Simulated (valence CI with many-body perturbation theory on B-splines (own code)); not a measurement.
# E1 line list for Hs LXXVII

Calculated by configuration interaction combined with many-body perturbation theory (CI+MBPT): four valence electrons over a frozen Dirac-Fock core [Ar] 3d10, radial functions for each j: 11 s, 11 p, 9 d, 7 f, 5 g, 2 h, 1 i, with the one-electron correlation potential Σ1, the two-electron term Σ2, the three-electron term Σ3, Breit, model QED; selected CI, second order for the rest (own B-spline code, finite nucleus).

The last digits are not significant, and no measured levels were compared; by estimate large intervals hold to a few tenths of a per cent, small ones and those within an open d or f shell to about a per cent.

Lines 1 to 50 of 268 in falling wavelength, among levels below 2251.3 eV, chosen from the strongest by gf and those to the six lowest levels. Wavelengths and rates use the calculated energies. Electric multipoles are in the length gauge, E1 and E2 with the static RPA response of the core. Weak lines are less certain than strong ones. Lines between different terms over intervals too small for the method are left out, as are lines whose strength nearly cancels. The highest levels of a list are the least certain.

Levels are named by their leading jj configuration (3d3/2^4 stands for four electrons in 3d with j = 3/2), which in mixed levels can hold well under half, so a name can repeat and another be missing. Letters in brackets count levels of one name in rising energy.

| λ vac (Å) | Upper | Lower | A (s⁻¹) | log gf | Branch % |
| --- | --- | --- | --- | --- | --- |
| 76.45 | (4s 4p1/2 4p3/2 4d3/2) J=3 [a] | (4s^2 4p3/2 4d3/2) J=2 | 1.32e+10 | -1.09 | 1.4 |
| 72.28 | (4s 4p1/2 4p3/2 4d5/2) J=4 [a] | (4s^2 4p3/2 4d5/2) J=4 | 9.46e+09 | -1.18 | 7.4 |
| 71.07 | (4s 4p1/2^2 4d3/2) J=2 | (4s^2 4p1/2 4d3/2) J=1 | 3.10e+10 | -0.93 | 16.2 |
| 70.82 | (4s 4p1/2 4p3/2 4d3/2) J=4 | (4s^2 4p3/2 4d3/2) J=3 | 3.50e+10 | -0.63 | 21.5 |
| 69.68 | (4p1/2^2 4p3/2 4d3/2) J=3 | (4s 4p1/2 4p3/2 4d3/2) J=2 [d] | 2.24e+10 | -0.94 | 0.2 |
| 67.94 | (4s 4p1/2 4p3/2 4d5/2) J=4 [b] | (4s^2 4p3/2 4d5/2) J=3 | 1.39e+10 | -1.06 | 0.4 |
| 65.62 | (4s 4p1/2 4p3/2 4d3/2) J=2 [b] | (4s^2 4p3/2 4d3/2) J=2 | 3.57e+10 | -0.94 | 0.2 |
| 65.51 | (4s 4p1/2 4p3/2 4d5/2) J=3 [a] | (4s^2 4p3/2 4d5/2) J=2 | 1.48e+10 | -1.18 | 0.5 |
| 65.48 | (4s 4p1/2 4p3/2 4d5/2) J=5 | (4s^2 4p3/2 4d5/2) J=4 | 4.71e+10 | -0.48 | 98.1 |
| 64.56 | (4s 4p1/2^2 4p3/2) J=2 | (4s^2 4p1/2 4p3/2) J=2 | 4.13e+10 | -0.89 | 47.4 |
| 64.50 | (4s 4p1/2 4p3/2 4d3/2) J=1 [b] | (4s^2 4p3/2 4d3/2) J=0 | 3.55e+10 | -1.18 | 0.1 |
| 64.36 | (4s 4p1/2 4p3/2^2) J=3 | (4s^2 4p3/2^2) J=2 | 4.74e+10 | -0.69 | 1.2 |
| 64.30 | (4s 4p1/2 4p3/2 4d5/2) J=4 [c] | (4s^2 4p3/2 4d5/2) J=3 | 3.55e+10 | -0.70 | 0.3 |
| 64.17 | (4s 4p1/2^2 4f5/2) J=3 | (4s^2 4p1/2 4f5/2) J=2 | 6.03e+10 | -0.58 | 4.2 |
| 63.97 | (4s 4p1/2 4p3/2 4d3/2) J=3 [b] | (4s^2 4p3/2 4d3/2) J=2 | 2.45e+10 | -0.98 | 0.1 |
| 63.86 | (4s 4p1/2^2 4d5/2) J=3 | (4s^2 4p1/2 4d5/2) J=3 | 4.15e+10 | -0.75 | 2.4 |
| 63.67 | (4s 4p1/2 4p3/2 4d3/2) J=2 [c] | (4s^2 4p3/2 4d3/2) J=1 | 2.73e+10 | -1.08 | 0.1 |
| 63.32 | (4p1/2^2 4p3/2 4d3/2) J=2 | (4s 4p1/2 4p3/2 4d3/2) J=3 [b] | 3.34e+10 | -1.00 | 0.4 |
| 63.29 | (4s 4p1/2 4p3/2 4d3/2) J=1 [c] | (4s^2 4p3/2 4d3/2) J=1 | 5.74e+10 | -0.99 | 0.2 |
| 63.11 | (4s 4p1/2 4p3/2 4d5/2) J=3 [b] | (4s^2 4p3/2 4d5/2) J=2 | 3.79e+10 | -0.80 | 0.8 |
| 63.10 | (4s 4p1/2^2 4d5/2) J=3 | (4s^2 4p1/2 4d5/2) J=2 | 5.68e+10 | -0.62 | 3.3 |
| 63.00 | (4p1/2^2 4p3/2^2) J=2 | (4s 4p1/2 4p3/2^2) J=2 [b] | 3.89e+10 | -0.94 | 0.2 |
| 62.77 | (4s 4p1/2^2 4f7/2) J=4 | (4s^2 4p1/2 4f7/2) J=4 | 4.70e+10 | -0.60 | 6.9 |
| 62.77 | (4s 4p1/2 4p3/2 4d3/2) J=3 [c] | (4s^2 4p3/2 4d3/2) J=3 | 6.21e+10 | -0.59 | 0.2 |
| 62.54 | (4s 4p1/2^2 4f7/2) J=4 | (4s^2 4p1/2 4f7/2) J=3 | 8.23e+10 | -0.36 | 12.1 |
| 62.46 | (4s 4p1/2 4p3/2 4d5/2) J=1 [a] | (4s^2 4p3/2 4d5/2) J=2 | 3.68e+10 | -1.19 | 1.5 |
| 62.39 | (4s 4p1/2^2 4p3/2) J=2 | (4s^2 4p1/2 4p3/2) J=1 | 4.58e+10 | -0.87 | 52.6 |
| 62.34 | (4s 4p1/2 4p3/2 4d5/2) J=1 [c] | (4s^2 4p3/2 4d5/2) J=1 | 5.58e+10 | -1.01 | 0.6 |
| 61.89 | (4p1/2^2 4p3/2 4d3/2) J=0 | (4s 4p1/2 4p3/2 4d3/2) J=1 [b] | 1.36e+11 | -1.11 | 1.5 |
| 61.82 | (4s 4p1/2 4p3/2^2) J=1 [a] | (4s^2 4p3/2^2) J=0 | 3.79e+10 | -1.19 | 0.2 |
| 61.77 | (4p1/2^2 4p3/2 4d3/2) J=2 | (4s 4p1/2 4p3/2 4d3/2) J=2 [b] | 4.89e+10 | -0.85 | 0.7 |
| 61.71 | (4s 4p1/2^2 4d3/2) J=1 | (4s^2 4p1/2 4d3/2) J=2 | 9.20e+10 | -0.80 | 49.5 |
| 61.65 | (4s 4p1/2 4p3/2 4d5/2) J=2 [c] | (4s^2 4p3/2 4d5/2) J=1 | 5.85e+10 | -0.78 | 0.4 |
| 61.63 | (4p1/2^2 4p3/2 4d3/2) J=1 | (4s 4p1/2 4p3/2 4d3/2) J=1 [c] | 7.14e+10 | -0.91 | 0.6 |
| 61.59 | (4s 4p1/2^2 4f5/2) J=2 | (4s^2 4p1/2 4f5/2) J=3 | 9.31e+10 | -0.58 | 5.2 |
| 61.28 | (4p1/2^2 4p3/2 4d3/2) J=1 | (4s 4p1/2 4p3/2 4d3/2) J=2 [c] | 5.86e+10 | -1.00 | 0.5 |
| 61.28 | (4p1/2^2 4p3/2 4d3/2) J=3 | (4s 4p1/2 4p3/2 4d3/2) J=3 [c] | 7.61e+10 | -0.52 | 0.5 |
| 61.15 | (4s 4p1/2 4p3/2 4d5/2) J=2 [b] | (4s^2 4p3/2 4d5/2) J=2 | 5.00e+10 | -0.85 | 0.9 |
| 60.79 | (4s 4p1/2^2 4f5/2) J=3 | (4s^2 4p1/2 4f5/2) J=3 | 5.47e+10 | -0.67 | 3.8 |
| 60.68 | (4s 4p1/2^2 4f7/2) J=3 | (4s^2 4p1/2 4f7/2) J=4 | 9.43e+10 | -0.44 | 12.1 |
| 60.46 | (4s 4p1/2^2 4f7/2) J=3 | (4s^2 4p1/2 4f7/2) J=3 | 2.86e+10 | -0.96 | 3.7 |
| 59.62 | (4s 4p1/2^2 4d5/2) J=2 | (4s^2 4p1/2 4d5/2) J=3 | 1.01e+11 | -0.57 | 5.5 |
| 59.56 | (4s 4p1/2^2 4d3/2) J=2 | (4s^2 4p1/2 4d3/2) J=2 | 6.76e+10 | -0.75 | 35.3 |
| 59.28 | (4s 4p1/2 4p3/2 4d5/2) J=3 [d] | (4s^2 4p3/2 4d5/2) J=3 | 5.90e+10 | -0.66 | 0.4 |
| 58.96 | (4s 4p1/2^2 4d5/2) J=2 | (4s^2 4p1/2 4d5/2) J=2 | 2.80e+10 | -1.14 | 1.5 |
| 58.80 | (4s 4p1/2 4p3/2 4d5/2) J=4 [b] | (4s^2 4p3/2 4d5/2) J=4 | 3.63e+10 | -0.77 | 0.9 |
| 58.48 | (4s 4p1/2 4p3/2 4d5/2) J=2 [d] | (4s^2 4p3/2 4d5/2) J=3 | 7.76e+10 | -0.70 | 0.4 |
| 57.67 | (4s 4p1/2 4p3/2^2) J=1 [a] | (4s^2 4p3/2^2) J=2 | 4.91e+10 | -1.13 | 0.3 |
| 57.54 | (4s 4p1/2^2 4p3/2) J=1 | (4s^2 4p1/2 4p3/2) J=2 | 1.23e+11 | -0.74 | 1.0 |
| 57.33 | (4s 4p1/2 4p3/2^2) J=2 [b] | (4s^2 4p3/2^2) J=2 | 7.17e+10 | -0.75 | 0.3 |

Run time: the run behind this took 6.1 min of wall time on one thread of Arm Neoverse N1. The host was shared, so the time is rough.
